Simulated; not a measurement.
Reactions of CH₅F₂NOSi (`OC(F)(F)N[SiH3]`).

Isolated molecules relaxed with PBE0-D4/def2-TZVP; ΔE leaves out vibrations. CCSD(T)/CBS is the MP2 limit (def2-TZVPP, def2-QZVPP) plus CCSD(T) − MP2 in def2-TZVPP, frozen cores. This one scheme is used for every species. DFT in def2-TZVPP. Elements past krypton have def2 core potentials. For Te outer-core shells are correlated without core-valence functions, which leaves a few kJ/mol of doubt a bond. Scalar relativity is left out up to krypton. Each species was taken in one conformer, which may not be the lowest.

```csv
reaction,CCSD(T)/CBS(def2) (kcal/mol)
`OC(F)(F)N[SiH3]` + H–F → `OC(F)(F)F` + `N[SiH3]`,?
`OC(F)(F)N[SiH3]` + H₂ → SiH₄ + `NC(O)(F)F`,6.4
`OC(F)(F)N[SiH3]` → `NC(F)(F)O[SiH3]`,-8.9
`OC(F)(F)N[SiH3]` + `[NH2][Zn][OH]` → `[NH2][Zn][O][SiH3]` + `NC(O)(F)F`,?
`OC(F)(F)N[SiH3]` + H₂O → `OC(O)(F)N[SiH3]` + H–F,-0.5
`OC(F)(F)N[SiH3]` + `OC[TeH]` → `[SiH3]OC[TeH]` + `NC(O)(F)F`,-9.1
`OC(F)(F)N[SiH3]` → `N[SiH](F)OCF`,-75.4
`OC(F)(F)N[SiH3]` → `N[SiH2]C(O)(F)F`,-1.1
```

Question: Fill in the missing values. (Best estimate.)

Answer: Computed: `OC(F)(F)N[SiH3]` + H–F → `OC(F)(F)F` + `N[SiH3]`: +3.8 kcal/mol; `OC(F)(F)N[SiH3]` + `[NH2][Zn][OH]` → `[NH2][Zn][O][SiH3]` + `NC(O)(F)F`: -14.8 kcal/mol.

Largest T1 diagnostic: 0.017, for `[NH2][Zn][OH]`.

Wall-clock times of runs on species here (2 to 12 atoms): CCSD(T)/def2-QZVPP single point (5 runs), 0.15 to 49 s each; CCSD(T)/def2-TZVPP single point (14 runs), 0.1 s to 6.2 min each. They ran on 2 to 4 threads of various AMD EPYC, Arm Neoverse and Intel Xeon processors (where recorded). Some hosts were shared, and the program was a development build.
